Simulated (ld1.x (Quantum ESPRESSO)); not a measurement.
## Scattering properties, TM semilocal potential for Es (Z = 99)

```json
{"Element": "Es", "Generator": "ld1.x (Quantum ESPRESSO) 7.5", "Type": "norm-conserving Troullier–Martins (semilocal form)", "Functional": "LDA (PZ)", "Relativity": "scalar-relativistic", "Frozen core": "[Xe] 4f14 5d10", "Valence charge": "21", "Reference configuration": "5f11 6s2 6p6 6d0 7s2 7p0", "Partial waves": "6s (bound): rc 1.85 bohr; 6d (bound, empty): rc 4.20 bohr; 5f (bound): rc 1.55 bohr; 6p (bound): rc 1.45 bohr", "Local potential": "the p channel", "Core correction": "Bessel-smoothed model core inside 1.15 bohr"}
```

Occupied shells without a wave of their own: 7s. They enter only through the test configuration that unscreens the potential, and ld1.x also counts them in the model core charge.

The phase is arctan(r·u′/u) with u = r·R(r), unwrapped; energies in Ry, scanned from -6 to 5 Ry. A pole is an energy at which the radial function vanishes at the test radius. The pseudo phase is shifted by a multiple of π to meet the all-electron one at the reference energy, and phase errors are pseudo minus all-electron; the curves can meet again beyond the range given. Levels narrower than the energy grid can be missing from the lists of poles.

| channel | radius (bohr) | reference energy (Ry) | poles, all-electron | poles, pseudo | unbroken range about the reference energy with phases within 0.05 rad | phase error 1 Ry above the reference energy (rad) |
| --- | --- | --- | --- | --- | --- | --- |
| s | 4.53 | -4.30 | -4.29, 0.05, 2.76 | -4.29, -0.07, 2.24 | below -0.6 | -0.000 |
| p | 4.53 | -1.82 | -1.80, 0.82, 3.89 | -1.80, 0.81, 3.81 | below 1.9 | -0.000 |
| d | 4.53 | -0.06 | 0.15, 2.14 | 0.15, 2.27 | below 0.6 | +0.371 |
| f | 4.53 | -0.34 | -0.35, 1.58, 4.16 | -0.35, 1.58, 4.22 | below 2.5 | +0.006 |

The potential misses its own reference levels by up to 0.6 eV. ld1.x takes every shell without a wave as core, so the model core holds the 7s electrons as well and exchange and correlation see them twice. This cancels in the reference configuration, but the file is broken for other ones, and its errors say nothing about a proper core correction.

Phases in the f channel:

```csv
E (Ry),all-electron,pseudo
-6.00,1.483,1.483
-5.74,1.481,1.481
-5.48,1.479,1.479
-5.22,1.477,1.477
-4.96,1.475,1.475
-4.70,1.472,1.472
-4.44,1.470,1.470
-4.18,1.467,1.467
-3.92,1.463,1.463
-3.66,1.460,1.460
-3.40,1.456,1.456
-3.14,1.452,1.452
-2.88,1.447,1.447
-2.62,1.442,1.442
-2.36,1.436,1.436
-2.10,1.429,1.429
-1.84,1.421,1.421
-1.58,1.411,1.411
-1.32,1.399,1.399
-1.06,1.384,1.384
-0.80,1.363,1.363
-0.54,1.333,1.333
-0.28,-1.814,-1.814
-0.02,-1.895,-1.895
0.24,-2.018,-2.018
0.50,-2.365,-2.363
0.76,-3.631,-3.623
1.02,-4.392,-4.388
1.28,-4.600,-4.598
1.54,-4.701,-4.699
1.80,-4.775,-4.772
2.06,-4.853,-4.848
2.32,-4.984,-4.970
2.58,-5.415,-5.339
2.84,-7.111,-6.986
3.10,-7.590,-7.564
3.36,-7.718,-7.706
3.62,-7.780,-7.772
3.88,-7.820,-7.814
4.14,-7.852,-7.845
4.40,-7.880,-7.872
4.66,-7.909,-7.900
4.92,-7.943,-7.931
```

Time and hardware: the calculation behind this took 3.8 s of wall time on one thread (processor not recorded).
